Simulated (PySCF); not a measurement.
A PySCF script (with the pyscf-properties extension) for the NMR shieldings of SMILES CS[C@@H]1C[Si@@H]1[Se][SiH3], C3H10SSeSi2, on a GFN2-xTB geometry:

```python
import basis_set_exchange as bse
import numpy as np
from pyscf import gto, dft
from pyscf.prop import nmr

atoms = """
C    -2.030789    0.002770    1.116054
S    -0.975068   -1.022934    0.052462
C    -0.773838    0.137036   -1.307236
C     0.529718    0.022459   -2.107012
Si    0.377160    1.640163   -1.153979
Se    1.538897    2.055775    0.743107
Si    1.940870   -0.012210    1.694342
H    -2.215192   -0.558934    2.025809
H    -1.515412    0.933634    1.340889
H    -2.968180    0.203575    0.605102
H    -1.680776    0.187408   -1.898192
H     0.411250   -0.011745   -3.180613
H     1.211908   -0.742827   -1.762496
H     0.005771    2.868563   -1.825927
H     3.138872    0.261986    2.479704
H     2.188975   -0.960194    0.620554
H     0.808836   -0.343034    2.547519
"""
names = dict.fromkeys(["C", "S", "Si", "Se", "H"], "pcSseg-1")
basis = {el: gto.basis.parse(bse.get_basis(n, elements=[el], fmt="nwchem")) for el, n in names.items()}
mol = gto.M(atom=atoms, basis=basis, charge=0, verbose=0)
mf = dft.RKS(mol, xc="PBE0")
mf.grids.level = 2
mf.grids.alignment = dft.numint.BLKSIZE   # the property module wants whole blocks of grid points
mf.conv_tol = 1e-9
mf.kernel()

calc = nmr.RKS(mf)   # GIAO
C = mf.mo_coeff
Co = C[:, mf.mo_occ > 0]
resp = mf.gen_response(singlet=True, hermi=2)
def vind(x):   # induced exchange potential for any number of trial vectors
    d = np.einsum("pi,xij,qj->xpq", C, 2 * x.reshape(-1, C.shape[1], Co.shape[1]), Co, optimize=True)
    return np.einsum("xpq,pi,qj->xij", resp(d - d.transpose(0, 2, 1)), C, Co, optimize=True).ravel()
mo1, _ = nmr.rhf.solve_mo1(calc, with_cphf=vind)
sigma = calc.kernel(mo1)
for i, s in enumerate(sigma):   # ppm
    w = np.linalg.eigvalsh((s + s.T) / 2)
    print("%2d %-2s iso %8.1f  s11 %8.1f  s22 %8.1f  s33 %8.1f" % (i, mol.atom_pure_symbol(i), w.mean(), *w))
```

Task: What does it print?

Result: 
```
 0 C  iso    161.9  s11    138.8  s22    160.1  s33    186.6
 1 S  iso    543.1  s11    385.6  s22    463.1  s33    780.7
 2 C  iso    157.5  s11    118.3  s22    152.5  s33    201.5
 3 C  iso    180.2  s11    154.9  s22    187.7  s33    198.0
 4 Si iso    433.3  s11    287.1  s22    344.0  s33    668.7
 5 Se iso   2516.7  s11   2173.6  s22   2470.0  s33   2906.5
 6 Si iso    405.4  s11    375.4  s22    406.0  s33    434.7
 7 H  iso     30.0  s11     25.3  s22     25.8  s33     38.7
 8 H  iso     29.3  s11     22.8  s22     31.2  s33     34.0
 9 H  iso     29.4  s11     24.3  s22     26.5  s33     37.3
10 H  iso     29.2  s11     21.8  s22     27.7  s33     38.0
11 H  iso     30.5  s11     24.5  s22     25.9  s33     41.1
12 H  iso     30.4  s11     25.4  s22     29.6  s33     36.3
13 H  iso     27.5  s11     21.2  s22     24.3  s33     36.9
14 H  iso     27.0  s11     21.8  s22     24.7  s33     34.6
15 H  iso     26.7  s11     22.4  s22     26.2  s33     31.5
16 H  iso     26.9  s11     21.7  s22     26.3  s33     32.8
```

These numbers come from an equivalent density-fitted implementation of the same equations, which agrees with the script to about 0.01 ppm for H and up to a few tenths of a ppm for heavy atoms, so last digits may differ.

Relativistic effects, spin–orbit coupling among them, are left out; they matter for Se and for the light atoms bonded to it.

Size and cost of the density-fitted run: 214 basis functions, 81 s wall time on 1 thread of an Arm Neoverse N1, shared host; peak memory 1.1 GiB.
